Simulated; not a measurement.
W(C5H4Me)2H2 (C₁₂H₁₆W). Charge 0, multiplicity 1. Geometry PBE-D4/def2-SVP, basis def2-TZVP.

Cartesian coordinates in Å:
```
W -0.288 -0.123 -0.311
C 0.108 -1.888 1.245
C 1.361 -2.205 2.004
C -0.954 -1.022 1.687
C -2.021 -1.097 0.708
C -1.600 -1.986 -0.356
C -0.290 -2.461 -0.002
H 2.196 -2.452 1.320
H 1.191 -3.080 2.668
H 1.677 -1.353 2.636
H -0.974 -0.481 2.640
H -3.000 -0.615 0.791
H -2.191 -2.308 -1.220
H 0.319 -3.151 -0.597
C 0.641 2.024 -0.785
C 2.007 2.549 -0.458
C 0.245 1.416 -2.016
C -1.167 1.145 -1.989
C -1.652 1.602 -0.703
C -0.529 2.127 0.048
H 2.205 2.505 0.630
H 2.094 3.609 -0.780
H 2.796 1.970 -0.974
H 0.922 1.187 -2.847
H -1.763 0.751 -2.819
H -2.698 1.610 -0.377
H -0.563 2.603 1.035
H 1.287 0.007 0.351
H 0.646 -0.884 -1.532
```

```tsv
run	HOMO (eV)	LUMO (eV)
A	-3.68	-0.52
B	-5.89	1.14
C	-3.77	-0.60
D	-4.68	0.25
E	-3.88	-0.28
F	-7.12	2.25
```

In the def2 sets W takes a core potential; there is no spin–orbit coupling. LC-ωPBE has ω = 0.4 bohr⁻¹. Single mean-field runs in def2-TZVP are fitted with def2-universal-jkfit.

Q: The runs used CAM-B3LYP, LC-ωPBE, PBE, PBE0, r2SCAN, revPBE. Estimate which is which.

A: A revPBE (0 % exact exchange); B CAM-B3LYP (range-separated); C PBE (0 % exact exchange); D PBE0 (25 % exact exchange); E r2SCAN (0 % exact exchange); F LC-ωPBE (range-separated). Exact exchange lowers occupied and raises empty levels; among semilocal functionals meta-GGAs tend to open the gap a little, and such runs are hard to tell apart. The gap grows from 3.16 eV (PBE) to 9.37 eV (LC-ωPBE).

Run times: 6 timed runs behind this (inputs of 29 atoms) took 3.1 to 8 s of wall time each (median 5.5 s), on one NVIDIA H100 GPU, with 2 threads of AMD EPYC 7R13. For example: LC-wPBE/def2-TZVP single point, 4.6 s; PBE-D4/def2-TZVP single point, 6.5 s. The times give a sense of scale, and aren't a controlled comparison. The hosts and some GPUs were shared, so the times are rough. The program was a development build.
